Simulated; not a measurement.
The numbers below are computed, except where a source is named.
Species: Am4+. Configuration: [Hg] 5f5 6p5.75 6f0.25 (fractional occupations, a model configuration).

Code: a radial shooting solver on a logarithmic mesh with Libxc functionals. Model: scalar-relativistic Kohn-Sham, LDA (Slater exchange, Perdew-Zunger correlation), spin-polarised, spherical densities, point nucleus; open shells are filled with parallel spins first (spin-orbit coupling, left out, can overturn this in heavy ions).

Energy parts (hartree):
total: -30372.3089
kinetic: 36288.5464
electron-nucleus: -77276.4360
Hartree: 11099.7742
exchange-correlation: -484.1936

Orbitals (lengths in bohr, moments of r in powers of bohr):
orbital  occ.  eigenvalue (hartree)   <1/r>
1s up       1             -4616.288   130.6
1s down     1             -4616.288   130.6
2s up       1             -875.2558   30.77
2s down     1             -875.2543   30.77
2p up       3             -718.4781   25.16
2p down     3             -718.4766   25.16
3s up       1             -224.5311   11.30
3s down     1             -224.5090   11.30
3p up       3             -181.3907   9.734
3p down     3             -181.3678   9.734
3d up       5             -145.9510   8.998
3d down     5             -145.9324   8.999
4s up       1             -59.50973   4.941
4s down     1             -59.49311   4.941
4p up       3             -45.44485   4.303
4p down     3             -45.42942   4.303
4d up       5             -31.99046   3.887
4d down     5             -31.97353   3.887
4f up       7             -17.95595   3.548
4f down     7             -17.93245   3.549
5s up       1             -14.74454   2.257
5s down     1             -14.67197   2.262
5p up       3             -10.31282   1.935
5p down     3             -10.22219   1.941
5d up       5              -5.83611   1.618
5d down     5              -5.72972   1.623
6s up       1              -3.50462  0.9883
6s down     1              -3.40279  0.9806
6p up       3              -2.37551  0.8014
6p down  2.75              -2.29638  0.7901
5f up       5              -1.75390   1.113
5f down     0              -1.64609   1.104
6d up       0              -1.31619  0.5781
6d down     0              -1.26961  0.5655
7s up       0              -1.22670  0.4474
7s down     0              -1.19552  0.4434
6f up    0.25              -0.61910  0.3247
6f down     0              -0.59699  0.3201

The highest occupied level is 6f up at -16.847 eV. The configuration is held as typed, so some empty levels lie below it. The density falls to 0.001 e/bohr^3 at r = 3.50 bohr. Spin moment in Bohr magnetons: 5.5.

Run time: the calculation behind this needed 0.38 s of wall time on one thread (processor not recorded).
